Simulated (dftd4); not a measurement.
C4H9NaO (SMILES CC(C)(C)[O][Na]), singlet, at a GFN2-xTB geometry (such geometries of metal compounds can be far from the true shape).

The dftd4 input:
```
$ dftd4 mol.xyz --func pbe --charge 0 --json dftd4.json --noedisp --property

# file mol.xyz
15

Na     1.41416953     1.64452484     0.99121953
O      0.00638526     0.48438095     0.82645381
C     -0.34210795    -0.36358128    -0.18034111
C      0.75261015    -1.42345878    -0.42643827
C     -1.65128625    -1.09921080     0.19043998
C     -0.57667651     0.39883633    -1.50187583
H      0.46412264    -2.11615523    -1.21272031
H      0.92429880    -1.97817725     0.49249473
H      1.68367264    -0.92366625    -0.71262686
H     -1.49879107    -1.65142879     1.11299942
H     -1.95379042    -1.78388005    -0.59743711
H     -2.43541732    -0.36628070     0.35593475
H      0.34667865     0.90926824    -1.79481754
H     -1.35327420     1.14432514    -1.35006294
H     -0.87968312    -0.27433875    -2.29951818
```

What does this run give for the partial charges in atom order, dispersion energy?


```
Quantity                                                                                                                                                                  Value
-----------------------------  ------------------------------------------------------------------------------------------------------------------------------------------------
partial charges in atom order  Na1 0.79, O2 -0.65, C3 0.11, C4 -0.27, C5 -0.24, C6 -0.27, H7 0.06, H8 0.06, H9 0.04, H10 0.07, H11 0.06, H12 0.07, H13 0.04, H14 0.06, H15 0.06
dispersion energy                                                                                                                                                -7.72 kcal/mol
```
